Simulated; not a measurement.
Results of a calculation; reference values are marked as such.
Ionisation ladder of fermium, from Fm66+ to Fm87+. Each ion is in the ground configuration listed by NIST, and IE = E(next ion) - E(this ion). Level of theory: scalar-relativistic Kohn-Sham, LDA (Slater exchange, VWN5 correlation), spin-polarised, spherical densities, finite nucleus; open shells are filled with parallel spins first (spin-orbit coupling, left out, can overturn this in heavy ions); Fermi nuclear charge, rms radius 5.89 fm (estimated from 0.836 A^(1/3) + 0.57 fm) (a radial shooting solver on a logarithmic mesh with Libxc functionals).

\begin{tabular}{lrrrrrrr}
species & configuration & IE, Delta-SCF (eV) & -e(HOMO) (eV) & HOMO & IE, NIST (eV) & kind & error (eV) \\ \hline
Fm66+ & [Ar] 3d10 4s2 4p4 & 4877.3 & 4840.7 & 4p down & 4760 & theory & +117.3 \\
Fm67+ & [Ar] 3d10 4s2 4p3 & 4980.3 & 4941.9 & 4p up & 4840 & theory & +140.3 \\
Fm68+ & [Ar] 3d10 4s2 4p2 & 5064.5 & 5026.3 & 4p up & 5420 & theory & -355.5 \\
Fm69+ & [Ar] 3d10 4s2 4p1 & 5147.5 & 5110.0 & 4p up & 5510 & theory & -362.5 \\
Fm70+ & [Ar] 3d10 4s2 & 5793.3 & 5755.1 & 4s & 5760 & theory & +33.3 \\
Fm71+ & [Ar] 3d10 4s1 & 5889.2 & 5850.8 & 4s up & 5860 & theory & +29.2 \\
Fm72+ & [Ar] 3d10 & 9315.4 & 9228.0 & 3d & 9200 & theory & +115.4 \\
Fm73+ & [Ar] 3d9 & 9504.2 & 9416.3 & 3d down & 9370 & theory & +134.2 \\
Fm74+ & [Ar] 3d8 & 9693.8 & 9605.5 & 3d down & 9570 & theory & +123.8 \\
Fm75+ & [Ar] 3d7 & 9884.1 & 9795.6 & 3d down & 9770 & theory & +114.1 \\
Fm76+ & [Ar] 3d6 & 10074.9 & 9986.1 & 3d down & 9970 & theory & +104.9 \\
Fm77+ & [Ar] 3d5 & 10318.6 & 10226.9 & 3d up & 10160 & theory & +158.6 \\
Fm78+ & [Ar] 3d4 & 10515.6 & 10423.4 & 3d up & 10660 & theory & -144.4 \\
Fm79+ & [Ar] 3d3 & 10713.4 & 10620.9 & 3d up & 10860 & theory & -146.6 \\
Fm80+ & [Ar] 3d2 & 10911.9 & 10819.0 & 3d up & 11080 & theory & -168.1 \\
Fm81+ & [Ar] 3d1 & 11110.8 & 11017.8 & 3d up & 11280 & theory & -169.2 \\
Fm82+ & [Ar] & 12249.4 & 12170.3 & 3p & 11850 & theory & +399.4 \\
Fm83+ & [Ne] 3s2 3p5 & 12426.7 & 12347.9 & 3p down & 12020 & theory & +406.7 \\
Fm84+ & [Ne] 3s2 3p4 & 12601.2 & 12523.7 & 3p down & 12220 & theory & +381.2 \\
Fm85+ & [Ne] 3s2 3p3 & 12826.7 & 12744.7 & 3p up & 12390 & theory & +436.7 \\
Fm86+ & [Ne] 3s2 3p2 & 13007.0 & 12925.2 & 3p up & 14180 & theory & -1173.0 \\
Fm87+ & [Ne] 3s2 3p1 & 13184.4 & 13103.9 & 3p up & 14400 & theory & -1215.6 \\
\end{tabular}

Reference values: NIST Atomic Spectra Database (exp. = measured, semi-emp. = semi-empirical, theory = theoretical value adopted there). The ionisation energy per charge of the ion left behind rises most, in proportion, at Fm72+ ([Ar] 3d10), from 81.794 to 127.61 eV. Open shells are spherical and high-spin; term and fine-structure splittings are not resolved. Spin-orbit splitting is averaged out at the scalar-relativistic level.

Timing: 23 timed runs behind this needed 0.09 to 0.16 s of wall time each (median 0.12 s), on one thread (processor not recorded).
